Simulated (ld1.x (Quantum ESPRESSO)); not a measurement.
**Mn PAW: all-electron and pseudo phase curves**

```json
{
 "Element": "manganese (Mn)",
 "Generator": "ld1.x (Quantum ESPRESSO) 7.5",
 "Type": "PAW",
 "Functional": "PBE",
 "Relativity": "scalar-relativistic",
 "Frozen core": "[Ar]",
 "Valence charge": "7",
 "Reference configuration": "3d6 4s1 4p0",
 "Partial waves": "4s (bound): rcut 1.60, rcutus 2.25 bohr; 4s channel at 0.2 Ry: rcut 1.60, rcutus 2.25 bohr; 4p (bound, empty): rcut 3.15, rcutus 4.00 bohr; 4p channel at 0.45 Ry: rcut 3.15, rcutus 4.00 bohr; 3d (bound): rcut 1.10, rcutus 1.45 bohr; 3d channel at 2.4 Ry: rcut 1.10, rcutus 1.45 bohr",
 "Local potential": "all-electron potential smoothed inside 3.75 bohr (lloc = -1)",
 "Core correction": "a·sin(br)/r model core, default radius (ld1.x builds one for every PAW set, though the input has nlcc=.false.)",
 "Augmentation charge": "PSQ, inside the norm-conserving radii"
}
```

The phase is arctan(r·u′/u) with u = r·R(r), unwrapped; energies in Ry, scanned from -2 to 5 Ry. A pole is an energy at which the radial function vanishes at the test radius. The pseudo phase is shifted by a multiple of π to meet the all-electron one at the reference energy, and phase errors are pseudo minus all-electron; the curves can meet again beyond the range given. Levels narrower than the energy grid can be missing from the lists of poles.

```tsv
channel	radius (bohr)	reference energy (Ry)	poles, all-electron	poles, pseudo	unbroken range about the reference energy with phases within 0.05 rad	phase error 1 Ry above the reference energy (rad)
s	4.37	-0.30	-0.06, 2.32	-0.06, 2.32	below 3.9	-0.000
p	4.37	-0.07	0.42, 2.89	0.42, 2.61	below 1.3	-0.001
d	4.37	-0.25	-0.23, 1.32, 3.92	-0.23, 1.32, 3.96	the whole range	+0.008
```

Phases in the p channel:

```json
{"E (Ry)": "-2.00", "all-electron": "1.402", "pseudo": "1.402"}
{"E (Ry)": "-1.76", "all-electron": "1.389", "pseudo": "1.389"}
{"E (Ry)": "-1.52", "all-electron": "1.374", "pseudo": "1.373"}
{"E (Ry)": "-1.28", "all-electron": "1.353", "pseudo": "1.353"}
{"E (Ry)": "-1.04", "all-electron": "1.323", "pseudo": "1.323"}
{"E (Ry)": "-0.80", "all-electron": "1.278", "pseudo": "1.278"}
{"E (Ry)": "-0.56", "all-electron": "1.195", "pseudo": "1.195"}
{"E (Ry)": "-0.32", "all-electron": "0.980", "pseudo": "0.980"}
{"E (Ry)": "-0.08", "all-electron": "-0.147", "pseudo": "-0.147"}
{"E (Ry)": "0.16", "all-electron": "-1.320", "pseudo": "-1.320"}
{"E (Ry)": "0.40", "all-electron": "-1.557", "pseudo": "-1.557"}
{"E (Ry)": "0.64", "all-electron": "-1.671", "pseudo": "-1.671"}
{"E (Ry)": "0.88", "all-electron": "-1.776", "pseudo": "-1.777"}
{"E (Ry)": "1.12", "all-electron": "-1.944", "pseudo": "-1.950"}
{"E (Ry)": "1.36", "all-electron": "-2.446", "pseudo": "-2.514"}
{"E (Ry)": "1.60", "all-electron": "-3.868", "pseudo": "-3.991"}
{"E (Ry)": "1.84", "all-electron": "-4.383", "pseudo": "-4.436"}
{"E (Ry)": "2.08", "all-electron": "-4.540", "pseudo": "-4.577"}
{"E (Ry)": "2.32", "all-electron": "-4.616", "pseudo": "-4.652"}
{"E (Ry)": "2.56", "all-electron": "-4.665", "pseudo": "-4.704"}
{"E (Ry)": "2.80", "all-electron": "-4.701", "pseudo": "-4.749"}
{"E (Ry)": "3.04", "all-electron": "-4.731", "pseudo": "-4.800"}
{"E (Ry)": "3.28", "all-electron": "-4.761", "pseudo": "-4.874"}
{"E (Ry)": "3.52", "all-electron": "-4.793", "pseudo": "-5.037"}
{"E (Ry)": "3.76", "all-electron": "-4.834", "pseudo": "-5.859"}
{"E (Ry)": "4.00", "all-electron": "-4.894", "pseudo": "-7.384"}
{"E (Ry)": "4.24", "all-electron": "-5.008", "pseudo": "-7.642"}
{"E (Ry)": "4.48", "all-electron": "-5.347", "pseudo": "-7.730"}
{"E (Ry)": "4.72", "all-electron": "-6.759", "pseudo": "-7.777"}
{"E (Ry)": "4.96", "all-electron": "-7.471", "pseudo": "-7.808"}
```

Run time: the run behind this took 2.1 s on one thread (processor not recorded).
